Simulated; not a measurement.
Po LX, 25 electrons, occupied as [Ar] 3d7.

All-electron calculation, scalar-relativistic Kohn-Sham, BLYP, spin-polarised, spherical densities, finite nucleus; open shells are filled with parallel spins first (spin-orbit coupling, left out, can overturn this in heavy ions); Fermi nuclear charge, rms radius 5.5628 fm. Program: a radial shooting solver on a logarithmic mesh with Libxc functionals.

Energy parts (eV):
| part | energy |
|---|---|
| total | -516661.83 |
| kinetic | 597890.02 |
| electron-nucleus | -1181727.94 |
| Hartree | 74213.91 |
| exchange-correlation | -7037.82 |

Orbitals (lengths in bohr, moments of r in powers of bohr):
orbital  occ.  eigenvalue (eV)      <r>       <r^4>
1s up       1        -97112.60  0.01554   3.133e-07
1s down     1        -97112.38  0.01554   3.133e-07
2s up       1        -20638.66  0.06516  0.00004393
2s down     1        -20623.36  0.06513  0.00004385
2p up       3        -18182.52  0.05939  0.00003678
2p down     3        -18169.85  0.05936  0.00003669
3s up       1        -7586.746   0.1632    0.001371
3s down     1        -7568.640   0.1634    0.001376
3p up       3        -6877.719   0.1638    0.001477
3p down     3        -6859.786   0.1640    0.001484
3d up       5        -6240.666   0.1468    0.001050
3d down     2        -6218.336   0.1471    0.001057

The highest occupied level is 3d down at -6218.3 eV. For comparison, the ionisation energy in NIST's Atomic Spectra Database is 6248 eV (theoretical). In exact Kohn-Sham theory the highest level is minus the ionisation energy; the functional's error, spin-orbit coupling or QED terms that a run lacks, the filling of open shells and the uncertainty of a tabulated value can all part the two. Spin moment in Bohr magnetons: 3. The electron density at the nucleus is 3.469e+06 e/bohr^3 (large components only).

The run behind this took 0.14 s of wall time on one thread (processor not recorded).
